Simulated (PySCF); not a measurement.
# Simulated absorption spectrum

Compound: Cu(CO)(SeMe), C₂H₃CuOSe (singlet state).
Structure used (PBE0-D3(BJ)/def2-SVP), in Å, numbered top down from 1:
```
atom  x, y, z in Å
Cu1    0.4820   -1.0158    0.9762
C2     0.3966   -1.1557    2.7983
O3     0.3372   -1.2203    3.9261
Se4    0.6210   -0.9017   -1.2639
C5    -0.2967    0.8107   -1.5694
H6    -1.3100    0.8042   -1.1480
H7    -0.3681    0.9472   -2.6568
H8     0.2763    1.6458   -1.1463
```

The calculation used TDDFT wB97X-D/def2-SVPD, vertical, gas phase, core orbitals frozen in the response in PySCF 2.14.0, density-fitted response routines. Relativistic effects, spin–orbit coupling among them, are left out although an element past zinc is present.

Computed states:

| state | E (eV) | f |
| --- | --- | --- |
| S1 | 2.77 | 0.0000 |
| S2 | 3.31 | 0.114 |
| S3 | 3.81 | 0.021 |
| S4 | 3.87 | 0.013 |
| S5 | 4.83 | 0.056 |
| S6 | 4.93 | 0.016 |
| S7 | 4.94 | 0.0024 |
| S8 | 4.94 | 0.0013 |
| S9 | 4.99 | 0.028 |
| S10 | 5.00 | 0.0084 |
| S11 | 5.15 | 0.0077 |
| S12 | 5.15 | 0.0021 |
| S13 | 5.25 | 0.0013 |
| S14 | 5.30 | 0.025 |

Each state is given a Gaussian of 0.25 eV full width at half maximum, with ε(max) = 2.175×10⁸ f / Δν̃ (Δν̃ the width in cm⁻¹). The width is an assumption, not a result. The curve ends short of the highest state used, and states not computed would add to its high-energy end.

(1) Give the broadened spectrum and its maxima.

(2) On this curve, what absorbance would a 10⁻⁵ mol/L sample give at 308 nm over a 1 cm path?

(3) Coming from long wavelengths, where does ε first pass 100 L mol⁻¹ cm⁻¹?

(4) Does any computed singlet lie in the visible range?

Answers

(1) 
| E (eV) | ε (L mol⁻¹ cm⁻¹) |
| --- | --- |
| 2.40 | 0 |
| 2.50 | 0 |
| 2.60 | 1 |
| 2.70 | 3 |
| 2.80 | 3 |
| 2.90 | 10 |
| 3.00 | 191 |
| 3.10 | 1861 |
| 3.20 | 7460 |
| 3.30 | 12315 |
| 3.40 | 8373 |
| 3.50 | 2377 |
| 3.60 | 633 |
| 3.70 | 1695 |
| 3.80 | 3355 |
| 3.90 | 2909 |
| 4.00 | 1103 |
| 4.10 | 183 |
| 4.20 | 13 |
| 4.30 | 0 |
| 4.40 | 2 |
| 4.50 | 54 |
| 4.60 | 642 |
| 4.70 | 3266 |

Maxima: 375 nm (3.31 eV), ε about 12000, made up of S2 (100%); 324 nm (3.83 eV), ε about 3500, made up of S3 (63%) and S4 (37%) (ε in L mol⁻¹ cm⁻¹; maxima over ε = 5, shares over 10%). At its high-energy end, 4.70 eV, the curve is still rising (ε about 3300, from S5).

(2) 308 nm is 4.025 eV, where ε is about 760 L mol⁻¹ cm⁻¹, so A = ε c l ≈ 0.0076 (Beer–Lambert, with the gas-phase spectrum and the assumed width).

(3) At about 416 nm (2.98 eV), 0.21 eV above S1.

(4) S1 lies in the visible range (380 to 750 nm), at 447 nm, dark in the vertical dipole picture (f under 0.0005); light of that wavelength is blue, and its complementary colour is yellow; a Tamm–Dancoff triplet lies at 455 nm, without intensity as long as spin–orbit coupling is left out.

The TDDFT wB97X-D/def2-SVPD run behind this (8 atoms in its input) took 42 s of wall time on one thread of Arm Neoverse V1, with a peak memory of 0.81 GiB. The host was shared with other jobs, which can slow a run.
